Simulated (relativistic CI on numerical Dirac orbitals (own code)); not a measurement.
# Md LVII: computed level list

These numbers are calculated, not measured: Dirac-Coulomb-Breit CI, separate exchange-only KLI orbitals for each configuration, model QED, unscaled Slater integrals (own radial code, finite nucleus).

CI space (outside the closed core [Ar] 3d10): 4s2 4p6 4d9, 4s2 4p6 4d8 4f, 4s2 4p5 4d10, 4s2 4p5 4d9 4f, 4s 4p6 4d10, 4s 4p6 4d9 4f, 4s2 4p6 4d8 5s, 4s2 4p6 4d7 4f 5s, 4s2 4p6 4d8 5p, 4s2 4p5 4d9 5s, 4s2 4p6 4d8 5f, 4s2 4p6 4d7 5s 5p, 4p6 4d10 4f, 4s2 4p5 4d9 5d, 4s 4p6 4d9 5s, 4s2 4p6 4d8 6p, 4p6 4d10 5p, 4p6 4d9 4f2, 4p6 4d8 4f3, 4p5 4d10 4f2, 4p5 4d9 4f3, 4p6 4d8 4f2 5s, 4p6 4d10 5s, 4p5 4d10 4f 5s, 4p6 4d9 5s2, 4p6 4d8 4f 5s2, 4p5 4d10 5s2, 4p5 4d9 4f 5s2. Double excitations out of closed p, d and f shells are left out; levels of such configurations are missing from the list, as are those of other unlisted configurations, and high levels can miss mixing partners. These lack a partner that the ground configuration has and come out too high: 4s2 4p6 4d8 5p, 4s2 4p5 4d9 5s, 4s2 4p6 4d8 5f, 4s2 4p5 4d9 5d, 4s2 4p6 4d8 6p.

The lowest level is 4s2 4p6 4d9 2D_5/2, with 100 % of that term; Hund's rules for 4s2 4p6 4d9 give 2D with J = 5/2, in agreement.

| No. | Configuration | Term | J | E (eV) | % | Next component (%) | Landé g |
| --- | --- | --- | --- | --- | --- | --- | --- |
| 1 | 4s2 4p6 4d9 | 2D | 5/2 | 0.000 | 100 |  | 1.191 |
| 2 | 4s2 4p6 4d9 | 2D | 3/2 | 89.357 | 100 |  | 0.789 |
| 3 | 4d8(1D) 4f | 2F° | 5/2 | 322.018 | 28 | 26 4F° | 1.133 |
| 4 | 4d8(3F) 4f | 4P° | 3/2 | 324.288 | 35 | 20 4D° | 1.470 |
| 5 | 4d8(3F) 4f | 4F° | 7/2 | 325.390 | 39 | 19 2G° | 1.143 |
| 6 | 4d8(3F) 4f | 2I° | 13/2 | 328.427 | 45 | 31 4I° | 1.063 |
| 7 | 4d8(3F) 4f | 4G° | 9/2 | 330.156 | 33 | 22 2H° | 1.096 |
| 8 | 4d8(1D) 4f | 2F° | 5/2 | 330.665 | 38 | 19 4F° | 1.090 |
| 9 | 4d8(3F) 4f | 4H° | 11/2 | 332.310 | 36 | 29 2H° | 1.090 |
| 10 | 4d8(1D) 4f | 2G° | 7/2 | 335.707 | 34 | 23 4F° | 1.065 |
| 11 | 4d8(1D) 4f | 2D° | 3/2 | 336.707 | 48 | 23 4D° | 0.907 |
| 12 | 4d8(1D) 4f | 2H° | 9/2 | 339.680 | 37 | 25 2G° | 1.025 |
| 13 | 4d8(1D) 4f | 2P° | 1/2 | 340.638 | 50 | 46 4D° | 0.410 |
| 14 | 4d8(1S) 4f | 2F° | 5/2 | 351.153 | 52 | 23 4G° | 0.893 |
| 15 | 4d8(3F) 4f | 4I° | 15/2 | 351.959 | 83 | 17 2K° | 1.168 |
| 16 | 4d8(3F) 4f | 2P° | 1/2 | 352.578 | 47 | 31 2S° | 1.292 |
| 17 | 4d8(3F) 4f | 2G° | 9/2 | 353.319 | 53 | 32 4F° | 1.156 |
| 18 | 4d8(3F) 4f | 4H° | 13/2 | 355.591 | 68 | 28 2I° | 1.171 |
| 19 | 4d8(1D) 4f | 2P° | 3/2 | 357.828 | 34 | 28 4s2 4p5 4d10 2P° | 1.215 |
| 20 | 4d8(3F) 4f | 2F° | 7/2 | 358.663 | 49 | 23 4D° | 1.146 |
| 21 | 4d8(1D) 4f | 2H° | 11/2 | 359.238 | 47 | 46 4G° | 1.155 |
| 22 | 4d8(1D) 4f | 2G° | 9/2 | 365.365 | 46 | 37 4F° | 1.153 |
| 23 | 4d8(1D) 4f | 2D° | 5/2 | 368.735 | 47 | 27 2F° | 1.118 |
| 24 | 4d8(3F) 4f | 4G° | 11/2 | 368.947 | 50 | 41 2H° | 1.158 |
| 25 | 4d8(3P) 4f | 2D° | 3/2 | 371.977 | 37 | 35 2P° | 1.156 |
| 26 | 4s2 4p6 4d8 4f | 2G° | 7/2 | 379.179 | 23 | 23 4F° | 1.089 |
| 27 | 4d8(1G) 4f | 2F° | 5/2 | 379.556 | 26 | 19 2D° | 1.131 |
| 28 | 4d8(1S) 4f | 2F° | 7/2 | 379.828 | 51 | 22 4D° | 1.145 |
| 29 | 4s2 4p5 4d10 | 2P° | 3/2 | 385.618 | 49 | 13 4s2 4p6 4d8 4f 2P° | 1.351 |
| 30 | 4d8(3P) 4f | 4F° | 3/2 | 408.134 | 76 | 13 2D° | 0.547 |
| 31 | 4d8(3F) 4f | 4D° | 1/2 | 412.548 | 43 | 33 4P° | 1.250 |
| 32 | 4d8(3P) 4f | 4F° | 5/2 | 413.235 | 35 | 35 4G° | 0.858 |
| 33 | 4d8(3F) 4f | 4I° | 11/2 | 415.585 | 61 | 24 2I° | 0.965 |
| 34 | 4d8(3F) 4f | 4D° | 3/2 | 416.452 | 33 | 28 2P° | 1.026 |
| 35 | 4d8(3F) 4f | 4H° | 9/2 | 416.704 | 47 | 30 2G° | 0.998 |
| 36 | 4d8(3F) 4f | 4H° | 7/2 | 417.490 | 35 | 27 4G° | 0.901 |
| 37 | 4d8(1G) 4f | 2K° | 13/2 | 419.199 | 77 | 15 2I° | 0.960 |
| 38 | 4d8(3P) 4f | 2G° | 9/2 | 421.850 | 31 | 26 2H° | 0.981 |
| 39 | 4d8(1G) 4f | 2D° | 5/2 | 422.965 | 33 | 29 2F° | 1.039 |
| 40 | 4d8(3P) 4f | 4D° | 1/2 | 425.303 | 59 | 20 2P° | 0.622 |
| 41 | 4d8(1G) 4f | 2F° | 7/2 | 425.841 | 44 | 28 2G° | 1.057 |
| 42 | 4d8(3P) 4f | 4D° | 3/2 | 430.447 | 51 | 22 2D° | 0.980 |
| 43 | 4d8(3P) 4f | 4G° | 5/2 | 432.022 | 34 | 27 2D° | 1.006 |
| 44 | 4d8(1G) 4f | 2I° | 11/2 | 432.684 | 69 | 21 2H° | 0.971 |
| 45 | 4d8(3P) 4f | 4G° | 7/2 | 433.230 | 47 | 29 2G° | 0.992 |
| 46 | 4d8(1G) 4f | 2H° | 9/2 | 435.418 | 47 | 30 2G° | 0.995 |
| 47 | 4d8(3P) 4f | 4F° | 9/2 | 438.560 | 48 | 35 4G° | 1.212 |
| 48 | 4d8(1G) 4f | 2P° | 1/2 | 440.488 | 31 | 28 4P° | 1.483 |
| 49 | 4d8(3F) 4f | 4I° | 13/2 | 441.356 | 58 | 27 2I° | 1.109 |
| 50 | 4d8(3F) 4f | 2G° | 7/2 | 442.282 | 41 | 22 4F° | 1.060 |
| 51 | 4d8(1G) 4f | 2D° | 3/2 | 442.720 | 35 | 29 2P° | 1.135 |
| 52 | 4d8(3F) 4f | 4H° | 11/2 | 444.020 | 45 | 28 4G° | 1.142 |
| 53 | 4d8(3F) 4f | 4P° | 5/2 | 444.683 | 31 | 27 4D° | 1.248 |
| 54 | 4d8(1G) 4f | 2K° | 15/2 | 445.368 | 83 | 17 4I° | 1.081 |
| 55 | 4d8(1D) 4f | 2F° | 7/2 | 447.408 | 35 | 28 2G° | 1.111 |
| 56 | 4d8(3P) 4f | 2F° | 5/2 | 448.853 | 54 | 23 2D° | 1.001 |
| 57 | 4d8(3P) 4f | 4G° | 11/2 | 449.614 | 38 | 30 2I° | 1.094 |
| 58 | 4d8(3F) 4f | 2H° | 9/2 | 450.050 | 37 | 29 4F° | 1.071 |
| 59 | 4d8(3P) 4f | 2D° | 3/2 | 455.212 | 50 | 20 4P° | 1.241 |
| 60 | 4d8(3P) 4f | 4G° | 9/2 | 457.860 | 54 | 34 2G° | 1.154 |
| 61 | 4d8(1G) 4f | 2I° | 13/2 | 458.213 | 85 | 10 4H° | 1.078 |
| 62 | 4d8(3P) 4f | 4D° | 7/2 | 458.642 | 49 | 22 2G° | 1.203 |
| 63 | 4d8(3P) 4f | 2D° | 5/2 | 460.095 | 49 | 25 4D° | 1.147 |
| 64 | 4d8(1G) 4f | 2G° | 9/2 | 460.454 | 65 | 28 2H° | 1.053 |
| 65 | 4d8(1G) 4f | 2G° | 7/2 | 460.597 | 42 | 38 2F° | 1.043 |
| 66 | 4d8(1G) 4f | 2H° | 11/2 | 461.068 | 68 | 16 4G° | 1.088 |
| 67 | 4d8(1G) 4f | 2D° | 5/2 | 467.505 | 48 | 26 4G° | 0.967 |
| 68 | 4d8(3F) 4f | 2F° | 7/2 | 470.323 | 86 | 6 2G° | 1.123 |
| 69 | 4d8(3F) 4f | 2D° | 5/2 | 471.849 | 44 | 37 2F° | 1.007 |
| 70 | 4d8(1G) 4f | 2P° | 3/2 | 474.989 | 57 | 16 4s2 4p5 4d10 2P° | 1.174 |

Energies count from the lowest computed level; ° marks odd parity. Percentages are summed over parent terms; the parents shown are those of the largest component, closed shells are left out there.

The mean weight of the leading LS term, summed over parents, in these 70 levels is 49 %, and that of the leading jj configuration (from the same eigenvectors) 94 %, so jj coupling describes them better and the LS labels are nominal.

At this charge energies of transitions that change n are usually good to better than 1 %, and those within a shell (Δn = 0) to a few per cent.

LS names give the leading component of a level, which can be under half, so a name can repeat, a term be missing and a line seem to break the LS rules.

The run behind this needed 6.9 s of wall time on one thread of AMD EPYC 7B13 (Zen 3). The host was shared with other jobs, which can slow a run.
